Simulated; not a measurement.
The gradient vanishes at this geometry of CH3 (charge +1).

```xyz
4

C     -0.0636     0.2106    -0.3067
H      0.8130    -0.4662     0.1121
H     -0.3277    -0.8829     0.0623
H     -0.4218     1.1385     0.1323
```
Charge +1, spin multiplicity 3.

**Question.** A frequency calculation with r2SCAN/def2-TZVP, unrestricted follows. What does it show?

**Answer.** Minimum. Vibrational wavenumbers (cm⁻¹): 785, 834, 1286, 2180, 2550, 3217. At this level the state lies 73.2 kcal/mol above the end found at multiplicity 1. At this point <S²> = 2.01.
